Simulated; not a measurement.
All-electron atom: neutral lawrencium in [Hg] 5f14 6p5 7s2 7p1 6d1 (not the ground configuration).

Calculated with a radial shooting solver on a logarithmic mesh with Libxc functionals: Dirac Kohn-Sham, exchange-only LDA, spin-unpolarised, spherical densities, finite nucleus; open shells fill j = l - 1/2 first; Fermi nuclear charge, rms radius 5.95 fm (estimated from 0.836 A^(1/3) + 0.57 fm).

Energy parts (eV):
| part | energy |
|---|---|
| total | -1025766.59 |
| kinetic | 1349723.78 |
| electron-nucleus | -2735843.41 |
| Hartree | 375716.06 |
| exchange | -15363.02 |

Orbitals (lengths in bohr, moments of r in powers of bohr; r(90%) holds 90 % of the orbital's charge):
orbital  occ.  eigenvalue (eV)  r(90%)
1s1/2       2        -153144.4  0.0215
2s1/2       2        -29921.10  0.0753
2p1/2       2        -29032.39  0.0643
2p3/2       4        -22209.62  0.0801
3s1/2       2        -7814.912   0.183
3p1/2       2        -7393.160   0.175
3p3/2       4        -5775.665   0.204
3d3/2       4        -5109.971   0.181
3d5/2       6        -4806.547   0.189
4s1/2       2        -2116.590   0.381
4p1/2       2        -1917.118   0.380
4p3/2       4        -1472.035   0.436
4d3/2       4        -1157.214   0.436
4d5/2       6        -1079.649   0.451
4f5/2       6        -664.3924   0.440
4f7/2       8        -642.4646   0.448
5s1/2       2        -497.6845   0.755
5p1/2       2        -413.2152   0.781
5p3/2       4        -294.2439   0.899
5d3/2       4        -170.6970   0.996
5d5/2       6        -153.2997    1.04
6s1/2       2         -73.4504    1.67
6p1/2       2         -47.5024    1.87
6p3/2       3         -28.6614    2.28
5f5/2       6         -16.1747    1.54
5f7/2       8         -13.4961    1.60
7s1/2       2          -5.8449    4.83
6d3/2       1          -3.1141    4.14
6d5/2       0          -2.2139    4.63
7p1/2       1          -1.9338    6.78
7p3/2       0          -0.8748    9.09

The highest occupied level is 7p1/2 at -1.934 eV. The configuration is held as typed, so some empty levels lie below it. The electron density at the nucleus is 1.567e+07 e/bohr^3.

The run behind this took 0.22 s on one thread (processor not recorded).
